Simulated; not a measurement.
Reactions of `CC(=O)[SiH3]`.

Program: an electronic-structure code. Geometries: PBE0-D4/def2-TZVP. ΔE: electronic, gas phase. CBS: MP2 limit from def2 TZ/QZ plus the TZ coupled-cluster correction, frozen cores. This one scheme is used for every species. Double bonds are as drawn, so ΔE can hold a change between cis and trans. Functionals use def2-TZVPP. def2 core potentials past Kr. For Ge, Hf, Se outer-core shells are correlated without core-valence functions, which leaves a few kJ/mol of doubt a bond. Scalar relativity is left out up to krypton. One conformer a species, not always the lowest.

```
                                                                              reaction  ωB97X-V (kJ/mol)  CCSD/CBS(def2) (kJ/mol)  PBE0-D4 (kJ/mol)  CCSD(T)/CBS(def2) (kJ/mol)
`CC(=O)[SiH3]` + `[OH][Hf]([Cl])([Cl])[Cl]` → `[SiH3][O][Hf]([Cl])([Cl])[Cl]` + `CC=O`              -131                     -137              -124                        -134
                                           `CC(=O)[SiH3]` + NH₃ → `NC(=O)[SiH3]` + CH₄               -65                      -55               -68                         -56
                                          `CC(=O)[SiH3]` + H₂Se → `CC(=O)[SeH]` + SiH₄               -20                      -16               -25                         -20
                             `CC(=O)[SiH3]` + `S[SiH2]Cl` → `[SiH3]S[SiH2]Cl` + `CC=O`               -84                      -86               -87                         -86
                                 `CC(=O)[SiH3]` + `B/C=C/O` → `B/C=C/O[SiH3]` + `CC=O`               -92                      -98               -84                         -95
                               `CC(=O)[SiH3]` + `[SiH3]S` → `O=C([SiH3])S[SiH3]` + CH₄               -32                      -29               -40                         -37
                                           `CC(=O)[SiH3]` + `CBO` → `CBOC(C)=O` + SiH₄               -32                      -23               -27                         -22
                       `CC(=O)[SiH3]` + `N[CH2][GeH3]` → `[SiH3]N[CH2][GeH3]` + `CC=O`               -67                      -70               -64                         -68
                     `CC(=O)[SiH3]` + `O[Si]1(Cl)CO1` → `[SiH3]O[Si]1(Cl)CO1` + `CC=O`              -124                     -130              -116                        -125
                           `CC(=O)[SiH3]` + `C=C[SiH2]N` → `C=C[SiH2]N[SiH3]` + `CC=O`               -78                      -83               -74                         -80
```

Largest T1 diagnostic: 0.017, for `O=C([SiH3])S[SiH3]`.

Wall-clock times of runs on species here (3 to 14 atoms): PBE0-D4/def2-TZVPP single point (24 runs), 0.25 to 6.5 s each on 2 to 4 threads, plus one NVIDIA H100 GPU for one of the runs; wB97X-V/def2-TZVPP single point (24 runs), 0.75 to 18 s each on 2 to 4 threads, plus one NVIDIA H100 GPU for one of the runs; CCSD(T)/def2-TZVPP single point (24 runs), 0.55 s to 11 min each on 2 to 4 threads, plus one NVIDIA H100 GPU for 2 of the runs; PBE0-D4/def2-TZVP vibrational analysis (19 runs), 1.7 s to 5.3 min each on 2 to 4 threads, plus one NVIDIA H100 GPU for one of the runs. They ran on various AMD EPYC, Arm Neoverse and Intel Xeon processors (where recorded). Some hosts and some GPUs were shared, so the times are rough. The program was a development build.
